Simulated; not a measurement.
Relaxed structures of CH₄B₂O, singlet (PBE0-D4/def2-TZVP; forces vanish, vibrations not checked; lower isomers may exist, and structures with a doubtful reference or unclear bonds are left out; Å). Computed with an electronic-structure code (basis: def2-TZVPP); correlated methods freeze the cores.

(1) Rank them by CCSD(T) energy, lowest first, and give each one's height above the lowest. Links in brackets join atoms within 1.22 times the sum of their covalent radii (1.1 for two metals). (To be estimated.)
A.
a complex of CH₂B₂O ([BH][C][B][OH]) + H₂
```
8
angstrom
B -0.6630 1.8381 1.0655
C 0.0894 0.7776 0.7208
B 0.8787 -0.2902 0.3972
O 1.6017 -1.3290 0.0487
H -1.3224 2.7625 1.3635
H -2.5961 -0.0014 -1.9207
H -2.0766 0.1536 -1.4059
H 2.4211 -1.4939 0.5218
```
B.
CH₄B₂O ([CH2][B][BH][OH])
```
8
angstrom
B 0.0563 -0.6360 -0.4309
C -0.4680 -1.4198 -1.4466
B 0.5701 0.2789 0.8429
O 1.7939 0.8620 0.8487
H -0.1707 0.4238 1.7841
H -1.4607 -1.8582 -1.3858
H 0.0731 -1.6452 -2.3611
H 1.9695 1.3659 1.6470
```
C.
CH₄B₂O ([OH][B]12[H][BH]1[CH]2)
```
8
angstrom
B -1.0264 0.3490 -0.4093
C -0.2234 -0.7310 -0.9060
B 0.5170 -0.1845 0.1975
O 1.6232 -0.2204 0.9831
H -0.3147 0.8230 0.5997
H -2.0114 1.0100 -0.4720
H -0.2295 -1.4830 -1.6721
H 1.6652 0.4369 1.6793
```
D.
CH₄B₂O ([BH][O][CH][BH2])
```
8
angstrom
B -1.3255 0.5682 -0.4084
C -0.2707 -0.4021 -0.6093
B 1.7528 -0.2427 1.0560
O 0.8548 -0.3707 0.2587
H -1.2494 1.3824 0.4741
H -2.2729 0.5392 -1.1415
H -0.1114 -1.2092 -1.3098
H 2.6308 -0.1337 1.8195
```

T1 diagnostic: at most 0.020. The restricted Hartree–Fock reference is unstable towards an unrestricted one at one or more of these structures.

Answers

(1) The calculation gives: C (0.0 kJ/mol), B (78.9 kJ/mol), A (185.6 kJ/mol), D (274.6 kJ/mol). Heights count from the lowest.

For scale, one of the runs: CCSD(T)/def2-TZVPP, 180 basis functions, launched by `dft run in.yaml --threads 2 --pin off --events-out ev --progress --plain --max-ram 4352MiB`. The run took 28 s on 2 CPU threads of an Arm Neoverse V2 (shared host), with 1.8 GiB of host memory at its peak.
